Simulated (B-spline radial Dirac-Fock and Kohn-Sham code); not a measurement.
Method: ΔSCF Dirac-Fock with Breit, self-energy and vacuum polarisation, finite nucleus, configuration average. Computed with a radial B-spline solver. Correlation energy is missing from these numbers.

Question: Identify the element and charge state from the binding energies below (tabulated ground configuration; the least bound level is included).

```tsv
level	binding energy (eV)
1s	26973.4
2s	5235.1
2p1/2	4957.9
2p3/2	4781.9
3s	1897.4
3p1/2	1787.4
3p3/2	1747.1
```

Answer: Ag²⁹⁺: Z = 47 with 18 electrons, [Ne] 3s2 3p6. The hydrogen-like estimate √(E/Ry) = 44.5 for the K level lies 2.5 below Z (screening lowers it, relativity raises it); the outermost level, at 1747.1 eV, fixes the charge.

Question: Identify the element and charge state from the binding energies below (tabulated ground configuration; the least bound level is included).

```csv
level,binding energy (eV)
1s,192839.4
2s,47356.4
2p1/2,46417.9
2p3/2,36525.2
3s,18931.7
3p,16810.4
```

Answer: Ds⁹⁷⁺: Z = 110 with 13 electrons, [Ne] 3s2 3p1. The hydrogen-like estimate √(E/Ry) = 119.1 for the K level lies 9.1 above Z (screening lowers it, relativity raises it); the outermost level, at 16810.4 eV, fixes the charge.

Question: Identify the element and charge state from the binding energies below (tabulated ground configuration; the least bound level is included).

```tsv
level	binding energy (eV)
1s	38936.2
3p3/2	1140.5
4p3/2	217.0
4d3/2	115.2
5s	47.29
5d	5.61
6s	4.69
```

Answer: La: Z = 57 with 57 electrons, [Xe] 5d1 6s2. The hydrogen-like estimate √(E/Ry) = 53.5 for the K level lies 3.5 below Z (screening lowers it, relativity raises it); the outermost level, at 4.69 eV, fixes the charge.

Question: Identify the element and charge state from the binding energies below (tabulated ground configuration; the least bound level is included).

| level | binding energy (eV) |
| --- | --- |
| K | 40955.1 |
| L1 | 7066.1 |
| L2 | 6677.2 |
| L3 | 6235.7 |
| M5 | 1376.5 |
| N2 | 666.8 |
| N4,5 | 539.9 |

Answer: Ce¹⁹⁺: Z = 58 with 39 electrons, [Kr] 4d3. The hydrogen-like estimate √(E/Ry) = 54.9 for the K level lies 3.1 below Z (screening lowers it, relativity raises it); the outermost level, at 539.9 eV, fixes the charge.
